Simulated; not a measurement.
All-electron atom: the nobelium ion No+ in [Xe] 4f14 5d10 5f14 6s1 6p6 7s1 6f1 (not the ground configuration). Method: scalar-relativistic Kohn-Sham, PBE, spin-unpolarised, spherical densities, finite nucleus; Fermi nuclear charge, rms radius 5.9 fm (estimated from 0.836 A^(1/3) + 0.57 fm); computed with a radial shooting solver on a logarithmic mesh with Libxc functionals. Some entries of the table are withheld. Estimate them.

| orbital | occ. | eigenvalue (Ry) | <r^2> (bohr^2) | <1/r> (bohr^-1) |
|---|---|---|---|---|
| 1s | 2 | -11021.59 | (1) | 149.8 |
| 2s | 2 | -2148.401 | 0.002838 | 35.39 |
| 2p | 6 | -1710.610 | 0.002706 | 27.63 |
| 3s | 2 | -560.4038 | 0.01824 | 12.89 |
| 3p | 6 | -441.6347 | 0.02051 | 10.75 |
| 3d | 10 | -354.6391 | 0.01727 | 9.832 |
| 4s | 2 | -151.6820 | 0.08242 | 5.651 |
| 4p | 6 | -113.0616 | 0.09938 | 4.814 |
| 4d | 10 | -79.90155 | 0.1073 | 4.337 |
| 4f | 14 | -46.79847 | 0.1005 | 3.996 |
| 5s | 2 | -35.98464 | (2) | 2.627 |
| 5p | 6 | -23.53333 | 0.4333 | 2.217 |
| 5d | 10 | -12.08122 | 0.5820 | 1.864 |
| 6s | 1 | -5.94800 | 1.600 | 1.112 |
| 6p | 6 | -3.07824 | 2.596 | 0.8500 |
| 5f | 14 | -1.70500 | 1.267 | 1.305 |
| 7s | 1 | -1.06433 | 10.46 | 0.4105 |
| 6d | 0 | -0.88357 | 7.002 | 0.5159 |
| 7p | 0 | -0.60567 | 20.07 | 0.2955 |
| 6f | 1 | -0.18423 | 77.17 | 0.1393 |

Answer. 
(1) 1s <r^2> (bohr^2): 0.0001927
(2) 5s <r^2> (bohr^2): 0.3329

Timing: the calculation behind this took 0.21 s on one thread of AMD EPYC 7R43. The host was shared with other jobs, which can slow a run.
